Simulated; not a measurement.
Species: Bi34+. Configuration: [Kr] 4d9.75 4f3 5d0.25 (fractional occupations, a model configuration). All-electron calculation, Dirac Kohn-Sham, PBE, spin-unpolarised, spherical densities, point nucleus; open shells fill j = l - 1/2 first. Program: a radial shooting solver on a logarithmic mesh with Libxc functionals.

Normalised radial functions P(r) = r R(r) (large component), r in bohr:

```
   r/bohr * 4s1/2, o 5d3/2 (the largest magnitude, 1.93, reaches the edge; | marks zero, & curves that meet)
 0.002236                             o    *
 0.002888                             o     *
 0.003761                             o      *
 0.004897                             o      *
 0.006326                             o       *
 0.008237                             o      *
  0.01064                             o     *
  0.01385                             o   *
   0.0179                             *o
   0.0233                         *   |o
  0.03035                    *        | o
   0.0392                  *          |   o
  0.05104                  *          |     o
  0.06593                        *    |       o
  0.08585                             |     *  o
   0.1109                             |        o     *
   0.1444                             |    o          *
    0.188                          o  |   *
   0.2429               *  o          |
   0.3163  *              o           |
   0.4086    *                    o   |
    0.532               *             |          o
   0.6872                        *    |                   o
   0.8948                            *|               o
    1.165                             *      o
    1.505                             *o
     1.96                             &
```

4s1/2: eigenvalue -2083.9 eV, 3 radial nodes at r = 0.0184, 0.0750, 0.200 bohr, <r> = 0.359 bohr, 90 % of the charge inside 0.510 bohr. 5d3/2: eigenvalue -892.46 eV, 2 radial nodes at r = 0.170, 0.437 bohr, <r> = 0.714 bohr, 90 % of the charge inside 1.01 bohr.

The run behind this took 0.2 s of wall time on one thread of Arm Neoverse N1. The host was shared with other jobs, which can slow a run.
